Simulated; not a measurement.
The scandium ion Sc2+, configuration [Ar] 3d1.

Calculated with a radial shooting solver on a logarithmic mesh with Libxc functionals: non-relativistic Kohn-Sham, TPSS, spin-polarised, spherical densities, point nucleus; open shells are filled with parallel spins first; meta-GGA in the generalised Kohn-Sham scheme.

Energy parts (eV):
total: -20678.732
kinetic: 20659.707
electron-nucleus: -48655.557
Hartree: 8367.830
exchange-correlation: -1050.711

Orbitals (lengths in bohr, moments of r in powers of bohr; <r^-3> diverges for s and p1/2; r(max) is where P^2 peaks):
orbital,occ.,eigenvalue (eV),r(max),<r^-3>,<1/r>,<r^4>
1s up,1,-4397.744,0.04836,-,20.54,0.0001350
1s down,1,-4397.753,0.04836,-,20.54,0.0001350
2s up,1,-487.3947,0.2853,-,4.255,0.03520
2s down,1,-487.1399,0.2853,-,4.257,0.03513
2p up,3,-404.0956,0.2329,218.1,4.181,0.02860
2p down,3,-403.8933,0.2329,218.3,4.183,0.02852
3s up,1,-70.8724,0.9309,-,1.291,2.902
3s down,1,-69.9363,0.9293,-,1.292,2.902
3p up,3,-49.5840,0.9671,24.02,1.171,4.370
3p down,3,-48.6137,0.9654,24.01,1.171,4.400
3d up,1,-18.1842,1.062,1.647,0.8473,21.44
3d down,0,-17.2659,1.069,1.625,0.8407,22.19

The highest occupied level is 3d up at -18.184 eV. Spin moment in Bohr magnetons: 1. The density falls to 0.001 e/bohr^3 at r = 3.09 bohr. Summed over all electrons, <r^2> = 16.30 bohr^2, which gives a Langevin (diamagnetic) susceptibility term of -12.9 x 10^-6 cm^3/mol.

The calculation behind this took 0.15 s (wall time) on one thread (processor not recorded).
